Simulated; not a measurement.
Two isomers of CH3AlClFO: A = `O[CH2][Al]([F])[Cl]`, B = `C[O][Al]([F])[Cl]`.

Isolated molecules relaxed with PBE0-D4/def2-TZVP; ΔE leaves out vibrations. CCSD(T)/CBS adds triple-zeta CCSD(T) − MP2 to the extrapolated MP2 energy (def2 sets, frozen cores). Functionals use def2-TZVPP. B3LYP here is the variant with VWN-RPA as its local correlation; programs differ in this. Each species was taken in one conformer, which may not be the lowest.

Problem. Which isomer does CCSD(T)/CBS put lower? Give the gap. (An estimate is asked.)

Solution. Computed: B, by 150.1 kJ/mol.

Problem. Give E(B) − E(A) in kJ/mol with LDA (SPW92), CCSD/def2-TZVPP, PBE0-D4, B3LYP, B3LYP-D4, ωB97M-V, MP2/def2-TZVPP. (Estimate.)

Solution. Computed: LDA (SPW92) -131.3, CCSD/def2-TZVPP -154.5, PBE0-D4 -139.1, B3LYP -148.7, B3LYP-D4 -148.5, ωB97M-V -144.2, MP2/def2-TZVPP -155.6. None reverses the order clearly.

Problem. Does the order hold for the free energy at 298.15 K (harmonic terms from PBE0-D4)? (Best estimate.)

Solution. The program gave: Yes: G(B) − G(A) = -147.3 kJ/mol, for one conformer each. Modes under 60 cm⁻¹, often nearly free rotors, make the harmonic entropy too high.

Largest T1 diagnostic: 0.011.

In def2-TZVPP, CCSD(T) changes the Hartree–Fock value by +17.8 kJ/mol (the triples alone add +2.9 kJ/mol) and MP2 changes it by +13.9 kJ/mol. Leaving LDA and LC-ωPBE aside and taking each functional with its dispersion term where it has one, the values, not all of them listed here, spread over 26.2 kJ/mol, from BHLYP-D4 to PBE-D4.

Wall times of runs on species here (8 atoms): PBE-D4/def2-TZVPP single point (2 runs), 3.4 to 3.8 s each; BHLYP-D4/def2-TZVPP single point (2 runs), 4.5 to 4.8 s each; wB97M-V/def2-TZVPP single point (2 runs), 16 to 19 s each; PBE0-D4/def2-TZVP vibrational analysis (2 runs), 2.8 to 2.9 min each. They ran on 2 threads of Arm Neoverse V1 (where recorded). Some hosts were shared, and the program was a development build.
